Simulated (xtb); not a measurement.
C3H6Cl, charge +1, singlet, at a GFN2-xTB geometry (a state made from the parent by changing its charge). Base run: xtb with GFN2-xTB.

Input for xtb:
```
$ xtb mol.xyz --gfn 2 --chrg 1 --json

# file mol.xyz
10

C     -1.07175812     0.22592028    -1.22993607
C      0.05452937     0.08696644    -0.32398934
C      1.41248998     0.31471623    -0.78567211
Cl    -0.21158326    -0.33507559     1.24940613
H     -1.38008408     1.28080775    -1.23721118
H     -0.79585246    -0.00096702    -2.26031663
H     -1.94708572    -0.34181909    -0.91872643
H      1.80922614    -0.63456906    -1.17219178
H      2.09125907     0.61704149     0.01054638
H      1.44788511     1.01017346    -1.62441962
```

Each row names what was changed in the base input (with any setting that the change needs).

```tsv
change	ΔE vs base (kJ/mol)	HOMO-LUMO gap (eV)	G_solv (kcal/mol)	SCF cycles
base	0.00	2.95	-	12
file = coord	0.00	2.95	-	12
acc = 1000	0.43	2.92	-	6
alpb = water	?	?	?	11
alpb = toluene	?	?	?	12
etemp = 3000	-0.36	2.96	-	12
etemp = 10000	-84.5	3.29	-	12
acc = 0.0001	0.00	2.95	-	19
etemp = 5000	-6.68	3.02	-	12
```

Q: Some entries are withheld; supply them.

A: 
- alpb = water, ΔE vs base (kJ/mol): -254.4
- alpb = water, HOMO-LUMO gap (eV): 3.23
- alpb = water, G_solv (kcal/mol): -62.81
- alpb = toluene, ΔE vs base (kJ/mol): -189.5
- alpb = toluene, HOMO-LUMO gap (eV): 3.03
- alpb = toluene, G_solv (kcal/mol): -45.45

ALPB and GBSA are two models with their own fitted parameters for each solvent, which aren't always the measured dielectric constant.
